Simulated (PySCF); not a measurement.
Computed with TPSSh-D3(BJ)/def2-TZVP // r2SCAN-D4/def2-SVP (PySCF). Isolated molecules, 0 K electronic values unless said otherwise. One relaxed conformer stands for a flexible species; it need not be the lowest. 

Reference species: [Cd(Cl)(N(CH3)2)] (neutral, multiplicity 1).

mean distance from the central atom to its bonded neighbours: 2.149 Å
coordination number: 2
charge on the central atom (Mulliken): 0.69 e

After one change: the mean distance from the central atom to its bonded neighbours falls by 0.026 Å; the coordination number is nearly the same; the charge on the central atom (Mulliken) rises by 0.13 e.

Problem. Name the change that produced these shifts. The new species is one of these.
A. [Cd(Cl)(F)]
B. [Cd(Cl)(CH3)]
C. [Cd(Cl)(NH2)]
D. [Cd(Cl)(OCH3)]

Solution. D, [Cd(Cl)(OCH3)]
